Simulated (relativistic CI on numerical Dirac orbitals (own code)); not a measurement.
# Electric-dipole transitions in Db XXII

Method of calculation: Dirac-Coulomb-Breit CI, orbitals from a KLI potential per configuration, a model potential for QED, unscaled Slater integrals (own radial code, finite nucleus).

Configurations in the expansion (outside the closed core [Xe] 4f14 5d10): 5f4 6s2, 5f6, 5f5 6s, 5f4 6s 6p, 5f3 6s2 6p, 5f5 6p, 5f3 6s 6p2, 5f3 6s2 5g, 5f3 6s2 6d, 5f2 6s2 6p 6d, 5f3 6s2 7s, 5f3 6s2 7d, 5f3 6s2 8s, 5f2 6s2 6p2, 5f2 6s 6p3, 5f 6s2 6p3, 5f 6s2 5g 6p2, 5f 6s2 6p2 6d, 5f 6s2 6p2 7s. Double excitations out of closed p, d and f shells are left out; levels of such configurations are missing from the list, as are those of other unlisted configurations, and high levels can miss mixing partners.

```tsv
λ vac (Å)	Lower	Upper	A (s⁻¹)	gf	Branching (%)
348.85	5f4 6s2 5I_4 [1]	5f5 6s 3D°_3 [378]	2.27e+08	2.90e-02	80.0
350.81	5f4 6s2 5I_4 [1]	5f5 6s 5F°_3 [374]	5.91e+08	7.63e-02	90.9
351.85	5f4 6s2 5I_4 [1]	5f4 6s 6p 5H°_3 [370]	1.91e+09	2.48e-01	95.7
352.60	5f4 6s2 5I_4 [1]	5f5 6s 3F°_3 [367]	2.86e+08	3.74e-02	91.4
353.61	5f4 6s2 5I_4 [1]	5f4 6s 6p 5H°_3 [362]	2.37e+09	3.10e-01	95.7
362.04	5f4 6s2 5I_4 [1]	5f5 6s 3F°_4 [342]	3.61e+07	6.38e-03	68.1
364.47	5f4 6s2 5I_4 [1]	5f5 6s 3F°_3 [336]	2.76e+08	3.84e-02	92.1
366.99	5f4 6s2 5I_4 [1]	5f5 6s 3H°_4 [332]	5.15e+07	9.36e-03	78.4
370.97	5f4 6s2 5I_4 [1]	5f5 6s 5H°_3 [320]	4.72e+07	6.82e-03	81.6
370.99	5f4 6s2 5I_4 [1]	5f5 6s 3H°_4 [319]	6.45e+07	1.20e-02	78.3
375.70	5f4 6s2 5I_5 [3]	5f4 6s 6p 5H°_4 [393]	1.78e+08	3.38e-02	35.3
376.42	5f4 6s2 5I_5 [3]	5f5 6s 3G°_5 [391]	1.39e+08	3.26e-02	6.8
380.51	5f4 6s2 5I_5 [3]	5f4 6s 6p 5H°_4 [384]	6.11e+08	1.19e-01	22.6
383.26	5f4 6s2 5I_5 [3]	5f5 6s 5I°_4 [377]	2.47e+08	4.90e-02	25.5
384.86	5f4 6s2 5I_5 [3]	5f5 6s 3F°_4 [375]	4.47e+07	8.93e-03	24.3
389.00	5f4 6s2 5I_5 [3]	5f5 6s 5H°_4 [361]	3.80e+07	7.76e-03	13.6
391.55	5f4 6s2 3F_2 [2]	5f5 6s 5P°_2 [338]	8.73e+07	1.00e-02	55.3
393.97	5f4 6s2 5I_4 [4]	5f5 6s 3H°_5 [399]	9.55e+07	2.45e-02	12.1
396.58	5f4 6s2 5I_4 [4]	5f4 6s 6p 5H°_4 [393]	3.58e+07	7.59e-03	7.1
397.38	5f4 6s2 5I_4 [4]	5f5 6s 3G°_5 [391]	2.62e+08	6.82e-02	12.8
397.88	5f4 6s2 5I_6 [5]	5f5 6s 3G°_5 [391]	1.61e+08	4.19e-02	7.8
401.09	5f4 6s2 5I_4 [1]	5f5 6s 3I°_5 [254]	2.16e+07	5.73e-03	69.6
406.80	5f4 6s2 5F_1 [6]	5f4 6s 6p 7G°_1 [379]	3.60e+08	2.68e-02	46.2
408.56	5f4 6s2 5I_4 [4]	5f4 6s 6p 5H°_3 [370]	4.93e+07	8.64e-03	2.5
412.47	5f4 6s2 5I_5 [3]	5f4 6s 6p 7K°_5 [312]	9.67e+07	2.71e-02	11.4
413.76	5f4 6s2 5F_3 [8]	5f4 6s 6p 5H°_4 [384]	6.60e+07	1.52e-02	2.4
414.04	5f4 6s2 5G_3 [10]	5f4 6s 6p 5H°_4 [393]	5.27e+07	1.22e-02	10.5
415.79	5f4 6s2 3K_7 [7]	5f4 6s 6p 7K°_6 [380]	1.06e+08	3.59e-02	8.6
419.45	5f4 6s2 5G_2 [9]	5f4 6s 6p 7G°_1 [379]	1.36e+08	1.07e-02	17.4
436.79	5f4 6s2 5I_6 [5]	5f4 6s 6p 7K°_5 [316]	4.31e+07	1.35e-02	4.5
```

Terms are leading LS components. Brackets give the number of a level in order of energy, since labels repeat. The list gives strong lines, with weight on those to low levels, without lines whose two gauges differ by over a factor of 2.5, among the lowest 400 of 8153 levels, so that lines to higher ones, which can be the strongest, are missing. Levels whose partners in the same complex of configurations lie outside the list can be far off, and so can their lines. Rates are taken at the computed energies, electric ones in the length gauge.

At this charge transitions that keep the count of f electrons are usually good to a few per cent. Terms inside the open d or f shell come out 10 to 20 % too wide with unscaled integrals. Levels that differ in their count of f electrons can be misplaced by several ten thousand cm⁻¹, since the correlation energy of f electrons is missing or only estimated; rates across such gaps can be off by orders of magnitude.

LS names give the leading component of a level, which can be under half, so a name can repeat, a term be missing and a line seem to break the LS rules.

Timing: the run behind this needed 9.8 s on one thread of Arm Neoverse V2. The host was shared, so the time is rough.
